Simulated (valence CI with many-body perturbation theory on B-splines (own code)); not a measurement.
Fl⁹⁺: electric-dipole lines

Computed by valence CI with perturbative core correlation (CI+MBPT): five valence electrons over a frozen Dirac-Fock core [Rn] 5f14, a basis of 7 s, 7 p, 8 d, 6 f, 4 g, 1 h functions for each j, with the one-electron correlation potential Σ1, the two-electron term Σ2, the three-electron term Σ3, Breit, model QED; selected CI, second order for the rest, scaled by the run's own slope (own B-spline code, finite nucleus).

No measured levels were compared; by estimate terms of the open shell hold to 2 to 4 % of their energy, and close levels can change places. Among the levels kept, up to 1400 cm⁻¹ of a level comes from second order outside the variational space, and about a tenth of that is noise between levels of different J, which matters for small intervals. Excitations out of the core, of the other parity, are not computed and may begin above about 41.2 eV (a cautious bound); beyond it only levels of the ground parity were kept, without lifetimes. The start configuration was taken from a lighter ion of the sequence.

Lines 151 to 200 of 518 in falling wavelength, among levels below 332690 cm⁻¹, chosen from the strongest by gf and those to the six lowest levels. Wavelengths and rates use the calculated energies, so an error of 2000 cm⁻¹ moves a line at 85.41 nm by 1.7 % and its rate by three times that or more. Electric multipoles are in the length gauge, E1 and E2 with the static RPA response of the core. Weak lines are less certain than strong ones. Lines between different terms over intervals too small for the method are left out, as are lines whose strength nearly cancels. Where a level lies close to another of its J and parity, the split of strength between their lines is uncertain. The highest levels of a list are the least certain.

Levels are named by their leading jj configuration (3d3/2^4 stands for four electrons in 3d with j = 3/2), which in mixed levels can hold well under half, so a name can repeat and another be missing. Letters in brackets count levels of one name in rising energy.

| λ vac (nm) | Upper | Lower | A (s⁻¹) | S (a.u.) |
| --- | --- | --- | --- | --- |
| 85.41 | (6d3/2^3 6d5/2 7p1/2) J=9/2 | (6d3/2^3 6d5/2 7s) J=9/2 | 7.40e+08 | 2.28e+00 |
| 85.38 | (6d3/2^3 6d5/2 7p1/2) J=5/2 [a] | (6d3/2^3 6d5/2 7s) J=7/2 [a] | 1.81e+08 | 3.34e-01 |
| 85.30 | (6d3/2^3 6d5/2 7p1/2) J=7/2 [b] | (6d3/2^3 6d5/2 7s) J=7/2 [b] | 5.09e+08 | 1.25e+00 |
| 85.28 | (6d3/2^2 6d5/2^2 7p1/2) J=3/2 [a] | (6d3/2^2 6d5/2^2 7s) J=5/2 [a] | 1.21e+09 | 1.49e+00 |
| 85.28 | (6d3/2^2 6d5/2^2 7p1/2) J=7/2 [d] | (6d3/2^2 6d5/2^2 7s) J=7/2 [d] | 4.28e+08 | 1.05e+00 |
| 85.10 | (6d3/2^2 6d5/2^2 7p1/2) J=9/2 [c] | (6d3/2^2 6d5/2^2 7s) J=9/2 [c] | 6.29e+08 | 1.91e+00 |
| 85.09 | (6d3/2^2 6d5/2^2 7p1/2) J=5/2 [b] | (6d3/2^2 6d5/2^2 7s) J=7/2 [b] | 1.36e+07 | 2.48e-02 |
| 85.01 | (6d3/2^2 6d5/2^2 7p1/2) J=5/2 [c] | (6d3/2^2 6d5/2^2 7s) J=5/2 [c] | 3.21e+08 | 5.85e-01 |
| 84.98 | (6d3/2^2 6d5/2^2 7p1/2) J=5/2 [d] | (6d3/2^2 6d5/2^2 7s) J=3/2 [c] | 2.47e+08 | 4.49e-01 |
| 84.92 | (6d3/2^2 6d5/2^2 7p1/2) J=1/2 [a] | (6d3/2^2 6d5/2^2 7s) J=1/2 [a] | 1.43e+09 | 8.62e-01 |
| 84.88 | (6d3/2^3 6d5/2 7p1/2) J=5/2 [b] | (6d3/2^3 6d5/2 7s) J=3/2 [b] | 1.81e+08 | 3.28e-01 |
| 84.82 | (6d3/2^3 6d5/2 7p1/2) J=3/2 [a] | (6d3/2 6d5/2^4) J=3/2 [a] | 2.46e+07 | 2.97e-02 |
| 84.72 | (6d3/2^2 6d5/2^2 7p1/2) J=9/2 [c] | (6d3/2^2 6d5/2^2 7s) J=7/2 [c] | 7.90e+07 | 2.37e-01 |
| 84.72 | (6d3/2^3 6d5/2 7p1/2) J=9/2 | (6d3/2^3 6d5/2 7s) J=7/2 [a] | 3.66e+08 | 1.10e+00 |
| 84.58 | (6d3/2^3 6d5/2 7p1/2) J=7/2 [a] | (6d3/2^3 6d5/2 7s) J=9/2 | 5.69e+08 | 1.36e+00 |
| 84.51 | (6d3/2^3 6d5/2 7p1/2) J=1/2 | (6d3/2^3 6d5/2 7s) J=3/2 [a] | 1.44e+09 | 8.61e-01 |
| 84.36 | (6d3/2^2 6d5/2^2 7p1/2) J=11/2 [b] | (6d3/2^2 6d5/2^2 7s) J=11/2 [b] | 5.71e+08 | 2.03e+00 |
| 84.13 | (6d3/2^2 6d5/2^2 7p1/2) J=5/2 [a] | (6d3/2^2 6d5/2^2 7s) J=5/2 [a] | 5.18e+08 | 9.13e-01 |
| 84.12 | (6d3/2^2 6d5/2^2 7p1/2) J=7/2 [a] | (6d3/2^2 6d5/2^2 7s) J=7/2 [a] | 4.86e+08 | 1.14e+00 |
| 83.89 | (6d3/2^3 6d5/2 7p1/2) J=7/2 [a] | (6d3/2^3 6d5/2 7s) J=7/2 [a] | 5.72e+08 | 1.33e+00 |
| 83.87 | (6d3/2^3 6d5/2 7p1/2) J=7/2 [a] | (6d3/2 6d5/2^4) J=5/2 [b] | 7.52e+06 | 1.75e-02 |
| 83.87 | (6d3/2^2 6d5/2^2 7p1/2) J=5/2 [d] | (6d3/2^2 6d5/2^2 7s) J=7/2 [d] | 8.55e+07 | 1.49e-01 |
| 83.74 | (6d3/2^2 6d5/2^2 7p1/2) J=5/2 [c] | (6d3/2^2 6d5/2^2 7s) J=5/2 [b] | 3.12e+08 | 5.43e-01 |
| 83.63 | (6d3/2^2 6d5/2^2 7p1/2) J=11/2 [b] | (6d3/2^2 6d5/2^2 7s) J=9/2 [c] | 4.25e+07 | 1.47e-01 |
| 83.62 | (6d3/2^2 6d5/2^2 7p1/2) J=5/2 [c] | (6d3/2^2 6d5/2^2 7s) J=3/2 [b] | 1.58e+08 | 2.74e-01 |
| 83.46 | (6d3/2^3 6d5/2 7p1/2) J=5/2 [b] | (6d3/2^3 6d5/2 7s) J=7/2 [b] | 3.52e+08 | 6.05e-01 |
| 83.24 | (6d3/2^2 6d5/2^2 7p1/2) J=7/2 [c] | (6d3/2^2 6d5/2^2 7s) J=5/2 [c] | 3.32e+08 | 7.57e-01 |
| 83.19 | (6d3/2^2 6d5/2^2 7p1/2) J=13/2 | (6d3/2^2 6d5/2^2 7s) J=13/2 | 8.39e+08 | 3.34e+00 |
| 82.92 | (6d3/2^2 6d5/2^2 7p1/2) J=9/2 [a] | (6d3/2^2 6d5/2^2 7s) J=7/2 [a] | 1.09e+08 | 3.08e-01 |
| 82.88 | (6d3/2^2 6d5/2^2 7p1/2) J=11/2 [a] | (6d3/2^2 6d5/2^2 7s) J=11/2 [a] | 8.39e+08 | 2.83e+00 |
| 82.86 | (6d3/2^3 6d5/2 7p1/2) J=5/2 [a] | (6d3/2^3 6d5/2 7s) J=5/2 [a] | 8.51e+08 | 1.43e+00 |
| 82.80 | (6d3/2^2 6d5/2^2 7p1/2) J=1/2 [b] | (6d3/2^2 6d5/2^2 7s) J=3/2 [b] | 7.66e+08 | 4.29e-01 |
| 82.76 | (6d3/2^2 6d5/2^2 7p1/2) J=7/2 [a] | (6d3/2^2 6d5/2^2 7s) J=5/2 [a] | 4.30e+07 | 9.63e-02 |
| 82.72 | (6d3/2^2 6d5/2^2 7p1/2) J=3/2 [b] | (6d3/2^2 6d5/2^2 7s) J=3/2 [a] | 3.13e+08 | 3.49e-01 |
| 82.50 | (6d3/2^2 6d5/2^2 7p1/2) J=7/2 [a] | (6d3/2^2 6d5/2^2 7s) J=9/2 [a] | 7.91e+08 | 1.75e+00 |
| 82.49 | (6d3/2^2 6d5/2^2 7p1/2) J=5/2 [b] | (6d3/2^2 6d5/2^2 7s) J=3/2 [a] | 3.46e+08 | 5.76e-01 |
| 82.36 | (6d3/2^2 6d5/2^2 7p1/2) J=9/2 [b] | (6d3/2^2 6d5/2^2 7s) J=7/2 [b] | 2.53e+08 | 6.99e-01 |
| 82.32 | (6d3/2^2 6d5/2^2 7p1/2) J=3/2 [c] | (6d3/2^2 6d5/2^2 7s) J=1/2 [b] | 1.63e+08 | 1.79e-01 |
| 82.26 | (6d3/2^2 6d5/2^2 7p1/2) J=7/2 [b] | (6d5/2^5) J=5/2 | 5.55e+06 | 1.22e-02 |
| 82.08 | (6d3/2^3 6d5/2 7p1/2) J=3/2 [b] | (6d3/2^3 6d5/2 7s) J=1/2 | 9.06e+07 | 9.89e-02 |
| 81.89 | (6d3/2^2 6d5/2^2 7p1/2) J=7/2 [d] | (6d3/2^2 6d5/2^2 7s) J=9/2 [c] | 1.07e+09 | 2.33e+00 |
| 81.82 | (6d3/2^3 6d5/2 7p1/2) J=9/2 | (6d3/2 6d5/2^4) J=9/2 | 1.18e+07 | 3.20e-02 |
| 81.60 | (6d3/2^2 6d5/2^2 7p1/2) J=5/2 [c] | (6d3/2^2 6d5/2^2 7s) J=7/2 [b] | 2.07e+08 | 3.34e-01 |
| 81.47 | (6d3/2^2 6d5/2^2 7p1/2) J=5/2 [b] | (6d5/2^5) J=5/2 | 1.02e+07 | 1.64e-02 |
| 81.46 | (6d3/2^3 6d5/2 7p1/2) J=7/2 [a] | (6d3/2^3 6d5/2 7s) J=5/2 [a] | 1.41e+08 | 3.00e-01 |
| 81.37 | (6d3/2^3 6d5/2 7p1/2) J=1/2 | (6d3/2^2 6d5/2^3) J=3/2 [c] | 5.05e+07 | 2.68e-02 |
| 81.34 | (6d3/2^2 6d5/2^2 7p1/2) J=9/2 [a] | (6d3/2^2 6d5/2^2 7s) J=9/2 [a] | 8.35e+08 | 2.22e+00 |
| 81.24 | (6d3/2^2 6d5/2^2 7p1/2) J=11/2 [b] | (6d3/2^2 6d5/2^2 7s) J=9/2 [b] | 1.13e+08 | 3.58e-01 |
| 81.05 | (6d3/2^3 6d5/2 7p1/2) J=7/2 [a] | (6d3/2 6d5/2^4) J=9/2 | 1.00e+07 | 2.11e-02 |
| 80.88 | (6d3/2^3 6d5/2 7p1/2) J=3/2 [a] | (6d3/2^3 6d5/2 7s) J=3/2 [a] | 1.12e+09 | 1.17e+00 |

Cost: the calculation behind this took 22 min (wall time) on one thread of Intel Xeon at 2.3 GHz. The host was shared, so the time is rough.
